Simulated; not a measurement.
Values are calculated unless marked as measured or tabulated.
Db III, 103 electrons, occupied as [Rn] 5f14 6d2 7f1 (not the ground configuration).

Code: a radial shooting solver on a logarithmic mesh with Libxc functionals. Model: Dirac Kohn-Sham, LDA (Slater exchange, Perdew-Wang correlation), spin-unpolarised, spherical densities, point nucleus; open shells are shared between the two j in proportion to 2j + 1.

Energy parts (eV):
| part | energy |
|---|---|
| total | -1082251.44 |
| kinetic | 1465365.56 |
| electron-nucleus | -2922954.84 |
| Hartree | 391616.63 |
| exchange-correlation | -16278.79 |

Orbitals (lengths in bohr, moments of r in powers of bohr; r(max) is where P^2 peaks):
orbital      occ.  eigenvalue (eV)   <1/r>    r(max)
1s1/2           2        -161721.6   161.8  0.006171
2s1/2           2        -31883.63   42.28   0.03897
2p1/2           2        -30845.07   42.01   0.02652
2p3/2           4        -23259.66   26.60   0.03736
3s1/2           2        -8390.583   15.00    0.1113
3p1/2           2        -7924.510   14.85    0.1021
3p3/2           4        -6117.025   10.74    0.1233
3d3/2           4        -5430.364   10.65   0.09369
3d5/2           6        -5098.659   9.959   0.09904
4s1/2           2        -2316.455   6.406    0.2465
4p1/2           2        -2100.040   6.274    0.2416
4p3/2           4        -1598.472   4.868    0.2811
4d3/2           4        -1271.617   4.701    0.2673
4d5/2           6        -1185.784   4.456    0.2779
4f5/2           6        -754.8805   4.232    0.2294
4f7/2           8        -730.3616   4.140    0.2339
5s1/2           2        -573.8190   2.934    0.4962
5p1/2           2        -482.1745   2.813    0.5044
5p3/2           4        -345.7579   2.265    0.5815
5d3/2           4        -215.4909   2.051    0.6088
5d5/2           6        -195.7070   1.949    0.6321
6s1/2           2        -107.6332   1.236     1.022
6p1/2           2         -78.6544   1.112     1.094
6p3/2           4         -55.4914  0.8813     1.306
5f5/2           6         -48.6270   1.488    0.7163
5f7/2           8         -45.2757   1.444    0.7315
6d3/2         0.8         -25.2009  0.6292     1.680
6d5/2         1.2         -23.5551  0.5935     1.774
7f5/2    0.428571          -4.5268  0.1409     9.868
7f7/2    0.571429          -4.5023  0.1407     9.924

The highest occupied level is 7f7/2 at -4.502 eV. The density falls to 0.001 e/bohr^3 at r = 3.80 bohr. Summed over all electrons, <r^2> = 152.7 bohr^2, which gives a Langevin (diamagnetic) susceptibility term of -121 x 10^-6 cm^3/mol.

Timing: the calculation behind this needed 0.26 s of wall time on one thread (processor not recorded).
